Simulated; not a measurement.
A set of 12 reactions (ligand exchange), with CCSD(T)/CBS values in kJ/mol:

```tsv
reaction	ΔE
`CCCBN` + H–F → `NBF` + `CCC`	-139.7
`N[Si]1(F)CO1` + HCl → `N[Si]1(Cl)CO1` + H–F	41.2
`CO[Si](O)(O)O` + `O[SiH3]` → `CO[Si](O)(O)O[SiH3]` + H₂O	-29.9
`BC[SiH2]S[SiH3]` + `[OH][SnH3]` → `[SiH3][O][SnH3]` + `BC[SiH2]S`	-42.9
`[CH3][AlH][C]#N` + `OCS` → `[CH3][AlH][O]CS` + `C#N`	-88.7
`C[B](F)[SbH][Cl]` + `[NH2][AlH2]` → `CB(F)[NH][AlH2]` + `[Cl][SbH2]`	-113.4
`F[C@H]1N[Si@@H]1[AlH2]` + `CCNC` → `CC[N](C)[AlH2]` + `FC1N[SiH2]1`	-83.0
`COB(O)S` + HBr → `COB(S)Br` + H₂O	40.9
`CSB(O)Cl` + `O[SiH3]` → `OB(Cl)O[SiH3]` + CH₃SH	-58.4
`F[Si]1(F)[CH2][AlH]1` + HCl → `F[Si]1(Cl)[CH2][AlH]1` + H–F	34.7
`C[SiH2]C[S][AlH2]` + `S[SiH](Cl)Cl` → `C[SiH2]S[SiH](Cl)Cl` + `C[S][AlH2]`	-103.7
`[SiH3][SiH2][SiH3]` + `CBN` → `CBN[SiH3]` + `[SiH3][SiH3]`	-29.9
```

Gas-phase electronic energies from the program, PBE0-D4/def2-TZVP geometries. CBS: MP2 limit from def2 TZ/QZ plus the TZ coupled-cluster correction, frozen cores. This one scheme is used for every species. DFT in def2-TZVPP. B3LYP here is the variant with VWN-RPA as its local correlation; programs differ in this. Elements past krypton have def2 core potentials. For Br, Sb, Sn outer-core shells are correlated without core-valence functions, which leaves a few kJ/mol of doubt a bond. Scalar relativity is left out up to krypton. Each species was taken in one conformer, which may not be the lowest. Close contacts that the SMILES don't draw, and that count in the energies: S···Al 2.56 Å in `[CH3][AlH][O]CS`; Al···F 2.01 Å in `CB(F)[NH][AlH2]`.

Q: Give the mean, mean absolute and largest difference (level minus CCSD(T)/CBS, kJ/mol) for: PBE-D4, PBE0-D4, B3LYP-D4, ωB97X-V, ωB97M-V, B2PLYP, PBE, HF/def2-TZVPP, CCSD(T)/def2-TZVPP, MP2/def2-QZVPP, SCS-MP2/def2-QZVPP, HF/CBS(def2), MP2/CBS(def2), CCSD/CBS(def2). (Estimate.)

A: the program gave:
```tsv
level	mean	mean absolute	largest
PBE-D4	5.4	8.9	21.0
PBE0-D4	3.1	6.3	15.4
B3LYP-D4	-0.3	4.1	-11.8
ωB97X-V	0.9	3.4	9.8
ωB97M-V	-0.1	4.1	9.6
B2PLYP	-0.1	5.6	-15.2
PBE	6.6	8.5	21.7
HF/def2-TZVPP	-4.1	17.6	-37.2
CCSD(T)/def2-TZVPP	0.3	3.0	6.4
MP2/def2-QZVPP	-2.1	3.8	-10.6
SCS-MP2/def2-QZVPP	-2.3	3.7	-9.8
HF/CBS(def2)	-4.6	18.7	-39.8
MP2/CBS(def2)	-2.1	5.1	-10.1
CCSD/CBS(def2)	-0.3	2.7	-6.1
```

The largest T1 diagnostic in the set is 0.015, for `F[C@H]1N[Si@@H]1[AlH2]` (customary mark 0.02).

CCSD(T)/CBS is a level of theory with its own doubt, and the functionals carry their triple-zeta basis error, so these figures describe this set and don't rank the functionals.

Wall-clock times of runs on species here (2 to 15 atoms): PBE-D4/def2-TZVPP single point (43 runs), 0.2 to 8 s each on 2 to 4 threads, plus one NVIDIA H100 GPU for 2 of the runs; B97M-V/def2-TZVPP single point (35 runs), 0.45 to 19 s each on 2 to 4 threads; MP2/def2-QZVPP single point (31 runs), 3.6 to 53 s each on 2 to 4 threads, plus one NVIDIA H100 GPU for 2 of the runs; PBE0-D4/def2-TZVP vibrational analysis (35 runs), 0.8 s to 5.4 min each on 2 to 4 threads. They ran on various AMD EPYC, Arm Neoverse and Intel Xeon processors (where recorded). Some hosts and some GPUs were shared, so the times are rough. The program was a development build.
